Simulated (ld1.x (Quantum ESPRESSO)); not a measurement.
## actinium: from the effect back to the setting (TM)

Base potential:

ld1.x (Quantum ESPRESSO) 7.5 input, shortened:

```
&input
   title='Ac', zed=89., rel=1, dft='PBESOL', iswitch=3,
   config='[Rn] 5f-2 6d2 7s1 7p0'
 /
 &inputp
   pseudotype=2, tm=.true., lloc=1,
   nlcc=.false.
 /
4
6S  1  0   2.00   0.00  2.45  2.45  0.0
6D  3  2   2.00   0.00  2.65  2.65  0.0
5F  4  3  -2.00  -0.15  2.15  2.15  0.0
6P  2  1   6.00   0.00  2.35  2.35  0.0
 &test
   configts(1)='6s2 6p6 6d2 7s1 7p0'
 /
```

Occupied shells without a wave of their own: 7s. They enter only through the test configuration that unscreens the potential.

Cutoffs, loose and tight: the cutoffs (Ry, on a coarse ladder) from which the occupation-weighted sum of valence levels, in a spherical-Bessel basis at the reference potential, stays within 10 and 1 mRy of its value at 400 Ry. They do not see the model core or the augmentation charge, which bear on the density cutoff. Test errors are all-electron minus pseudo excitation energies from the reference, over the configurations 6s2 6p6 6d1 7s2 7p0; 6s2 6p6 6d1 7s1 7p0; 6s2 6p6 6d1 7s0 7p0; 6s2 6p6 6d1 7s1 7p1; 6s2 6p6 6d1 7s0 7p1; 6s2 6p6 6d0 7s2 7p0; 6s1 6p6 6d1 7s2 7p0; variants that change the core or the reference have their own tests. The largest error is taken over the tests solved by every variant that gives reliable tests at all, those not shown here included: 6s2 6p6 6d0 7s2 7p0; 6s2 6p6 6d1 7s0 7p0; 6s2 6p6 6d1 7s1 7p0; 6s2 6p6 6d1 7s2 7p0.

Only the scale of all radii (base = 1) is moved (1 further runs of the sweep failed or gave no value and are left out):

```csv
scale of all radii (base = 1),"cutoff, loose","cutoff, tight",bound ghosts,largest test error (meV)
0.76,45 Ry,80 Ry,none,-156
0.88,35 Ry,60 Ry,none,-303
1.08,21 Ry,35 Ry,none,-1404
1.19,15 Ry,25 Ry,none,-2420
1.27,15 Ry,18 Ry,none,-3078
```

Question: One more run gave cutoff, loose: 30 Ry; cutoff, tight: 45 Ry; bound ghosts: none; largest test error (meV): +823 over the solved tests; 2 of 7 tests not solved or not reliable. Which value of the scale of all radii (base = 1) was used?

Answer: 0.98. The tight cutoff moves one way along this sweep, from 80 Ry at 0.76 to 18 Ry at 1.27, which places the run between 0.88 and 1.08.

Run times: 7 timed runs behind this needed 6.4 to 6.9 s of wall time each (median 6.8 s), on one thread (processor not recorded).
